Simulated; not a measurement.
All-electron atom: Fm II in [Rn] 5f12 6f1 (not the ground configuration).

Method: Dirac Kohn-Sham, OLYP, spin-unpolarised, spherical densities, point nucleus; open shells fill j = l - 1/2 first; computed with a radial shooting solver on a logarithmic mesh with Libxc functionals.

Energy parts (eV):
part                       energy
total                  -950588.29
kinetic                1232890.23
electron-nucleus      -2517195.59
Hartree                 349295.34
exchange-correlation    -15578.27

Orbitals (lengths in bohr, moments of r in powers of bohr):
orbital  occ.  eigenvalue (eV)       <r^4>  small-component weight
1s1/2       2        -142565.1   1.230e-07                1.56e-01
2s1/2       2        -27524.77  0.00001595                3.74e-02
2p1/2       2        -26593.23   8.894e-06                3.75e-02
2p3/2       4        -20738.52  0.00001967                3.05e-02
3s1/2       2        -7135.221   0.0005672                1.30e-02
3p1/2       2        -6715.505   0.0004742                1.29e-02
3p3/2       4        -5336.490   0.0008432                1.09e-02
3d3/2       4        -4702.227   0.0005214                1.08e-02
3d5/2       6        -4437.541   0.0006106                1.03e-02
4s1/2       2        -1909.724     0.01105                4.87e-03
4p1/2       2        -1716.832     0.01103                4.76e-03
4p3/2       4        -1342.113     0.01836                3.96e-03
4d3/2       4        -1044.871     0.01832                3.74e-03
4d5/2       6        -978.4179     0.02094                3.56e-03
4f5/2       6        -586.3035     0.01945                3.22e-03
4f7/2       8        -567.8236     0.02072                3.14e-03
5s1/2       2        -446.2943      0.1800                1.69e-03
5p1/2       2        -367.0043      0.2084                1.59e-03
5p3/2       4        -269.8175      0.3527                1.28e-03
5d3/2       4        -155.6638      0.5444                1.06e-03
5d5/2       6        -141.3260      0.6356                9.93e-04
5f5/2       6         -17.1154       4.811                5.25e-04
5f7/2       6         -15.1338       5.916                4.95e-04
6s1/2       2         -71.0430       4.441                4.06e-04
6p1/2       2         -47.6099       7.215                3.23e-04
6p3/2       4         -32.7264       15.24                2.22e-04
6f5/2       1          -2.3790       10470                5.09e-06

The highest occupied level is 6f5/2 at -2.379 eV. The density falls to 0.001 e/bohr^3 at r = 3.59 bohr. Summed over all electrons, <r^2> = 135.8 bohr^2, which gives a Langevin (diamagnetic) susceptibility term of -108 x 10^-6 cm^3/mol.

Empty levels of this run are not shown, since the potential may be unsettled where no density lies.

The calculation behind this needed 0.3 s of wall time on one thread (processor not recorded).
